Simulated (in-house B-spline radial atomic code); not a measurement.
**Removing one electron from Pu¹⁴⁺**

Closed shell [Xe] 4f14 5d10 6s2. Computed with a B-spline radial code for spherical atoms: Koopmans values of Dirac-Hartree-Fock plus a diagonal self-energy, in second order or with its direct term screened (direct RPA, with the hole-particle interaction, or full time-dependent Hartree-Fock), linearised in energy; no-pair Dirac-Coulomb Hamiltonian, finite nucleus. Shifts add to the Koopmans value (the ΔSCF shift is orbital relaxation alone); the final value takes TDHF screening with Breit and QED.

Command:
```bash
python run_mb.py task.json out
```
Settings (nuclear radius in fm, box in bohr, cutoff in hartree):
```
basis_form          2
Z                   94
core_configuration  [Xe] 4f14 5d10 6s2
rms_radius          5.8948
mass_number         244
speed_of_light      137.036
box_radius          5.873
lmax                7
intervals           59
virtual_cutoff      35344.0
```

Run time, properties included: 2.3 min on 1 thread of Arm Neoverse N1, with other jobs on the host.

Energies in eV:

| subshell | Koopmans | ΔSCF shift | second order | direct RPA | hole-particle | TDHF | Breit + QED | final |
| --- | --- | --- | --- | --- | --- | --- | --- | --- |
| 6s1/2 | 258.92 | -0.308 | ? | ? | ? | ? | ? | ? |

Q: What does the self-energy do to 6s1/2?

A: It shifts the removal energy by 3.282 eV in second order, 1.973 with direct RPA, 2.202 with the hole-particle term and 2.331 with TDHF screening (quasi-particle weight 0.987); Breit and QED add -0.440 eV. The final value is 260.81 eV, against 258 ± 3 eV (NIST, tabulated theory).
